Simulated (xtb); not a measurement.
C$_{3}$F$_{5}$, doublet, at a GFN2-xTB geometry.

The xtb input:
```
$ xtb mol.xyz --gfn 2 --uhf 1 --gbsa water --json

# file mol.xyz
8

F      2.31105681    -0.60630354     0.44802213
C      1.21661307    -0.19266073    -0.15737279
F      1.43520919     0.16637079    -1.40914534
C     -0.02232275    -0.14002458     0.44908467
F     -0.08594854    -0.53913187     1.72909540
C     -1.20234980     0.28213038    -0.12957288
F     -1.29668040     0.70258278    -1.37774912
F     -2.35826408     0.31018513     0.50168426
```

Q: What does this run give for the dipole moment, total energy, partial charges in atom order?

A: 
```yaml
dipole_moment: 0.27 D
total_energy: -29.977411 Ha
partial_charges_in_atom_order: F1 -0.14, C2 0.31, F3 -0.15, C4 0.13, F5 -0.17, C6 0.31, F7 -0.15, F8 -0.14
```
